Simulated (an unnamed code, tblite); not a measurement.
Forces on (LiCCH)2 ring (C₄H₂Li₂) at its PBE0-D4/def2-SVP geometry. The state is a singlet with charge 0.

The xTB rows come from tblite.

GFN1-xTB (tblite), largest force 1.76 eV/Å:

```xyz
8
positions Å, forces eV/Å
Li    0.481    0.532    0.979   -0.116   -0.079   -0.177
C    -1.378    0.921    0.115   -0.840    1.248    0.902
C    -1.982    1.798    0.740    0.853   -1.019   -0.619
Li   -0.478   -0.527   -0.982    0.117    0.077    0.178
C     1.381   -0.919   -0.115    0.836   -1.253   -0.901
C     1.980   -1.800   -0.739   -0.851    1.027    0.617
H    -2.543    2.559    1.257    0.078   -0.249   -0.245
H     2.538   -2.564   -1.254   -0.075    0.249    0.244
```

GFN2-xTB (tblite), largest force 2.21 eV/Å:

```
Li 0.177 -0.077 0.036
C -1.195 1.557 1.020
C 0.836 -1.108 -0.737
Li -0.177 0.076 -0.035
C 1.189 -1.563 -1.018
C -0.833 1.115 0.736
H 0.232 -0.424 -0.344
H -0.229 0.424 0.343
```

r2SCAN-D4/def2-TZVP (unnamed code), largest force 0.73 eV/Å:

```
Li -0.082 0.049 0.002
C -0.375 0.514 0.349
C 0.244 -0.279 -0.162
Li 0.082 -0.051 0.000
C 0.373 -0.515 -0.350
C -0.245 0.283 0.162
H 0.184 -0.256 -0.177
H -0.182 0.256 0.176
```

Wall times with 8 atoms in the input: r2SCAN-D4/def2-TZVP single point in the unnamed code, 1.9 s on 4 threads, on Arm Neoverse V2. Each time covers all that its run computed. The hosts were shared, so the times are rough. The unnamed code was a development build.
